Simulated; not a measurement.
The same ligand exchange along the group Mg, Zn, Cd.

Gas-phase electronic energies from the program, PBE0-D4/def2-TZVP geometries. CCSD(T)/CBS is the MP2 limit (def2-TZVPP, def2-QZVPP) plus CCSD(T) − MP2 in def2-TZVPP, frozen cores. This one scheme is used for every species. DFT in def2-TZVPP. B3LYP here is the variant with VWN-RPA as its local correlation; programs differ in this. Elements past krypton have def2 core potentials. For Cd, Mg outer-core shells are correlated without core-valence functions, which leaves a few kJ/mol of doubt a bond. Scalar relativity is left out up to krypton. One conformer a species, not always the lowest.

| reaction | B3LYP-D4 (kJ/mol) | B97M-V (kJ/mol) | RPA@PBE/def2-TZVPP (kJ/mol) | CCSD(T)/CBS(def2) (kJ/mol) |
| --- | --- | --- | --- | --- |
| `C[O][Mg][NH2]` + CH₃SH → `C[S][Mg][NH2]` + CH₃OH | 5 | 0 | 4 | 3 |
| `C[O][Zn][NH2]` + CH₃SH → `C[S][Zn][NH2]` + CH₃OH | -52 | -50 | -41 | -55 |
| `C[O][Cd][NH2]` + CH₃SH → `C[S][Cd][NH2]` + CH₃OH | -77 | -74 | -67 | -83 |

Largest T1 diagnostic: 0.016, for `C[O][Zn][NH2]`.

Wall times of runs on species here (6 to 9 atoms): PBE0-D4/def2-TZVPP single point (8 runs), 0.35 to 3.1 s each; CCSD(T)/def2-TZVPP single point (6 runs), 1.4 s to 4.1 min each. They ran on 2 to 4 threads of various AMD EPYC, Arm Neoverse and Intel Xeon processors (where recorded). Some hosts were shared, and the program was a development build.
